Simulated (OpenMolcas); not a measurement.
At3+: effect of the active space

```json
{"Program": "OpenMolcas 26.06", "Method": "CASSCF or its RAS form", "Basis": "ANO-RCC-VQZP", "Scalar Hamiltonian": "DKH2, point nucleus", "Spin-orbit coupling": "state interaction with AMFI integrals over the reference wave functions, term energies averaged over their components"}
```

A. 2 electrons in 3 orbitals (6p); 2S+1 = 3 even, 3 roots; 2S+1 = 1 even, 6 roots; cost of the order of 7 core-seconds
B. 4 electrons in 4 orbitals (6s 6p); 2S+1 = 3 even, 6 roots; 2S+1 = 1 even, 12 roots; 2S+1 = 5 odd, 1 root; 2S+1 = 3 odd, 9 roots; 2S+1 = 1 odd, 8 roots; cost of the order of 30 core-seconds
C. 4 electrons in 8 orbitals (6s 6p 7s 7p); 2S+1 = 3 even, 3 roots; 2S+1 = 1 even, 9 roots; 2S+1 = 5 odd, 1 root; 2S+1 = 3 odd, 9 roots; 2S+1 = 1 odd, 8 roots; cost about 40 core-seconds
D. 2 electrons in 9 orbitals (RAS2 6p; RAS3 6d 7s, at most 1 electron); 2S+1 = 3 even, 3 roots; 2S+1 = 1 even, 6 roots; 2S+1 = 3 odd, 18 roots; 2S+1 = 1 odd, 18 roots; cost of the order of 40 core-seconds
E. 4 electrons in 9 orbitals (RAS2 6s 6p; RAS3 6d, at most 2 electrons); 2S+1 = 3 even, 6 roots; 2S+1 = 1 even, 11 roots; 2S+1 = 5 odd, 1 root; 2S+1 = 3 odd, 8 roots; 2S+1 = 1 odd, 8 roots; cost roughly 60 core-seconds

Energies in eV above 6s² 6p² ³P₀.

```
             Level       A       B       C       D       E
       6s² 6p² ³P₀  0.0000  0.0000  0.0000  0.0000  0.0000
       6s² 6p² ³P₁  2.6235  2.7174  2.6301  2.6234  2.6531
6s² 6p² ³P₂ [53 %]  3.4269  3.5173  3.4874  3.4269  3.4225
6s² 6p² ¹D₂ [53 %]  6.7123  6.7746  6.7318  6.7123  6.6562
       6s² 6p² ¹S₀  8.7815  8.4176  8.3665  8.7815  8.4776
```

Among A to E the level of the table that moves most is 6s² 6p² ¹S₀, by 3300 cm-1 (lowest in C, highest in A).

Spin-orbit splittings of 6p shells tend to come out small when the coupling is added on scalar orbitals. With the s shell closed, the reference lacks s² → p² mixing (holds for A; D). The run also gave levels led by 6s² 6p 7p, 6s² 6p 7s, which use shells meant for correlation; these and all levels above them are left out (holds for C). The run also gave levels led by 6s 6p² 6d, 6s² 6p 6d, which use shells meant for correlation; these and all levels above them are left out (holds for E). Levels of configurations outside the active space are missing. The table leaves out levels that lie high or whose names do not pair safely across all columns.

A share in square brackets marks a mixed level and gives the weight of the term that names it, the lowest over the columns.
